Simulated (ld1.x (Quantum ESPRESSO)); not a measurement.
## PBE ultrasoft dataset for astatine (At), fully relativistic all-electron reference.

```
Element                 : astatine (At)
Generator               : ld1.x (Quantum ESPRESSO) 7.5
Type                    : ultrasoft
Functional              : PBE
Relativity              : fully relativistic
Frozen core             : [Xe] 4f14 5d10
Valence charge          : 7
Reference configuration : 6s2 6p5
Partial waves           : 6s (bound): rcut 1.35, rcutus 1.70 bohr; 6s channel at 2.15 Ry: rcut 1.35, rcutus 1.70 bohr; 6p (bound): rcut 2.15, rcutus 2.45 bohr; 6p channel at 0.35 Ry: rcut 2.15, rcutus 2.45 bohr
Local potential         : all-electron potential smoothed inside 1.55 bohr (lloc = -2)
Core correction         : a·sin(br)/r model core inside 1.15 bohr
Augmentation charge     : PSQ, radius 1.50 bohr
```

Open shells are filled in proportion to 2j + 1 (rel_dist='average').

All-electron outer shells of the reference configuration (PBE, scalar-relativistic, ld1.x):

| shell | level (eV) | outermost node (bohr) | outermost maximum (bohr) |
| --- | --- | --- | --- |
| 5p | -116.83 | 0.46 | 0.82 |
| 5d | -39.62 | 0.49 | 0.97 |
| 6s | -19.37 | 0.93 | 1.70 |
| 6p | -6.67 | 1.07 | 2.19 |

Question: Does this generation succeed?

Answer: No. ld1.x (Quantum ESPRESSO) 7.5 stopped with "chargeps: negative rho": the spherical valence density built from the smooth waves and the augmentation charge turned negative at some radius.

The run behind this lasted 0.21 s of wall time on one thread (processor not recorded).
